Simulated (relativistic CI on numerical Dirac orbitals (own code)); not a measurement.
**Ac⁴⁰⁺: computed level list**

These numbers are calculated, not measured: Dirac-Coulomb-Breit CI, KLI orbitals optimised for each configuration, QED by a radiative potential, unscaled Slater integrals (own radial code, finite nucleus).

CI space (outside the closed core [Ar] 3d10): 4s²4p⁶4d¹⁰4f³, 4s²4p⁶4d⁹4f⁴, 4s²4p⁶4d¹⁰4f²5s, 4s²4p⁵4d¹⁰4f⁴, 4s²4p⁶4d¹⁰4f²5p, 4s²4p⁶4d¹⁰4f5s², 4s4p⁶4d¹⁰4f⁴, 4s²4p⁶4d¹⁰4f5s5p, 4s²4p⁶4d¹⁰4f²5d, 4s²4p⁶4d⁹4f³5s, 4s²4p⁶4d⁹4f²5s², 4s²4p⁶4d¹⁰4f²6s, 4s4p⁶4d¹⁰4f²5s². Levels of other configurations are missing.

| No. | Configuration | Term | J | E (eV) | % | Landé g | Lifetime (s) |
| --- | --- | --- | --- | --- | --- | --- | --- |
| 41 | 4s²4p⁶4d¹⁰4f³ | ²F° | 7/2 | 57.832 | 73 | 1.108 | 1.64e-05 |
| 42 | 4d⁹4f⁴(3H) | ⁴H | 9/2 | 278.155 | 21 | 0.941 | 8.14e-10 |
| 43 | 4d⁹4f⁴(5I) | ⁶H | 7/2 | 279.294 | 24 | 0.795 | 5.38e-10 |
| 44 | 4d⁹4f⁴(5I) | ⁶H | 5/2 | 281.748 | 34 | 0.657 | 8.75e-10 |
| 45 | 4d⁹4f⁴(3H) | ⁴I | 11/2 | 281.984 | 20 | 0.949 | 9.21e-10 |
| 46 | 4d⁹4f⁴(5I) | ⁶G | 3/2 | 282.883 | 60 | 0.275 | 1.50e-09 |
| 47 | 4d⁹4f⁴(3F) | ⁴P | 1/2 | 284.608 | 34 | 1.693 | 6.04e-10 |
| 48 | 4d⁹4f⁴(3F) | ⁴D | 3/2 | 285.406 | 21 | 1.218 | 1.34e-09 |
| 49 | 4s²4p⁶4d⁹4f⁴ | ⁴K | 13/2 | 286.099 | 18 | 0.962 | 1.98e-09 |
| 50 | 4d⁹4f⁴(5I) | ⁶H | 11/2 | 286.554 | 27 | 1.083 | 5.68e-10 |
| 51 | 4d⁹4f⁴(3F) | ⁴D | 5/2 | 286.636 | 19 | 1.243 | 6.77e-10 |
| 52 | 4s²4p⁶4d⁹4f⁴ | ⁴F | 9/2 | 287.812 | 17 | 1.119 | 6.42e-10 |
| 53 | 4d⁹4f⁴(5I) | ⁶H | 9/2 | 288.834 | 32 | 0.971 | 4.64e-10 |
| 54 | 4d⁹4f⁴(5I) | ⁶I | 13/2 | 288.894 | 32 | 1.074 | 1.43e-09 |
| 55 | 4d⁹4f⁴(5F) | ⁶F | 7/2 | 289.837 | 25 | 1.255 | 5.94e-10 |
| 56 | 4d⁹4f⁴(5F) | ⁶P | 3/2 | 289.877 | 36 | 1.876 | 1.44e-09 |
| 57 | 4d⁹4f⁴(5G) | ⁶F | 5/2 | 290.275 | 35 | 1.324 | 6.47e-10 |
| 58 | 4d⁹4f⁴(3F) | ²H | 9/2 | 290.483 | 14 | 1.080 | 5.52e-10 |
| 59 | 4d⁹4f⁴(5I) | ⁶K | 15/2 | 290.874 | 27 | 1.101 | 1.82e-09 |
| 60 | 4d⁹4f⁴(5I) | ⁶G | 7/2 | 291.252 | 26 | 0.882 | 1.06e-10 |
| 61 | 4d⁹4f⁴(5I) | ⁶G | 5/2 | 291.678 | 33 | 0.759 | 3.44e-10 |
| 62 | 4d⁹4f⁴(5G) | ⁶H | 13/2 | 292.150 | 25 | 1.109 | 9.97e-10 |
| 63 | 4d⁹4f⁴(3F) | ⁴F | 7/2 | 292.552 | 15 | 1.137 | 5.65e-10 |
| 64 | 4d⁹4f⁴(5I) | ⁴K | 11/2 | 292.949 | 36 | 0.939 | 4.42e-10 |
| 65 | 4d⁹4f⁴(3K) | ⁴H | 7/2 | 293.271 | 40 | 0.884 | 4.09e-10 |
| 66 | 4d⁹4f⁴(3K) | ⁴L | 17/2 | 293.335 | 22 | 1.105 | 7.51e-10 |
| 67 | 4d⁹4f⁴(3G) | ⁴D | 5/2 | 294.247 | 27 | 1.254 | 5.39e-10 |
| 68 | 4d⁹4f⁴(3K) | ⁴K | 15/2 | 294.294 | 21 | 1.129 | 2.99e-09 |
| 69 | 4d⁹4f⁴(5G) | ⁶F | 1/2 | 294.307 | 33 | 0.708 | 1.42e-10 |
| 70 | 4d⁹4f⁴(3G) | ⁴G | 11/2 | 294.420 | 22 | 1.173 | 4.75e-10 |

Energies count from the lowest computed level; ° marks odd parity; lifetimes are radiative, by E1, M1, E2, M2 decay to levels of this space only. Percentages are summed over parent terms; the parents shown are those of the largest component, closed shells are left out there.

The mean weight of the leading LS term, summed over parents, in these 30 levels is 29 %, and that of the leading jj configuration (from the same eigenvectors) 76 %, so jj coupling describes them better and the LS labels are nominal.

At this charge energies of transitions that change n are usually good to better than 1 %, and those within a shell (Δn = 0) to a few per cent. Terms inside the open d or f shell come out 10 to 20 % too wide with unscaled integrals.

LS names give the leading component of a level, which can be under half, so a name can repeat, a term be missing and a line seem to break the LS rules.

The calculation behind this took 2.5 s on one thread (processor not recorded).
